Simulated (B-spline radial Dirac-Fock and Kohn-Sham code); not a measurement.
**Form factor and incoherent scattering function of Mn**

System: the Mn atom in the configuration [Ar] 3d7 (not the ground configuration).

The computed values come from a radial finite-basis atomic code: relativistic Hartree-Fock (Dirac-Fock) wave functions, averaged over the configuration. f₀ is the Fourier transform of the spherical electron density, S the Waller-Hartree incoherent function, and s = sin θ/λ.

| s (Å⁻¹) | f₀ | S |
| --- | --- | --- |
| 0 | 25.000 | 0.000 |
| 0.05 | 24.454 | 0.766 |
| 0.1 | 23.072 | 2.450 |
| 0.15 | 21.299 | 4.201 |
| 0.2 | 19.428 | 5.745 |
| 0.25 | 17.604 | 7.111 |
| 0.3 | 15.896 | 8.361 |
| 0.35 | 14.345 | 9.524 |
| 0.4 | 12.971 | 10.608 |
| 0.45 | 11.777 | 11.613 |
| 0.5 | 10.759 | 12.535 |
| 0.6 | 9.190 | 14.128 |
| 0.7 | 8.111 | 15.404 |
| 0.8 | 7.361 | 16.418 |
| 0.9 | 6.809 | 17.237 |
| 1 | 6.363 | 17.923 |
| 1.1 | 5.964 | 18.519 |
| 1.2 | 5.584 | 19.054 |
| 1.4 | 4.843 | 19.985 |
| 1.6 | 4.134 | 20.763 |
| 1.8 | 3.497 | 21.402 |
| 2 | 2.956 | 21.916 |
| 2.5 | 2.035 | 22.795 |
| 3 | 1.563 | 23.322 |
| 3.5 | 1.319 | 23.683 |
| 4 | 1.171 | 23.960 |
| 5 | 0.956 | 24.364 |
| 6 | 0.769 | 24.623 |

f₀ starts at the number of electrons, 25, and has fallen to half at s ≈ 0.42 Å⁻¹. The sum of ⟨r²⟩ over the electrons is 31.11 bohr². It fixes the forward electron scattering factor, f_e(0) = (a₀/3)Σ⟨r²⟩ = 5.488 Å.
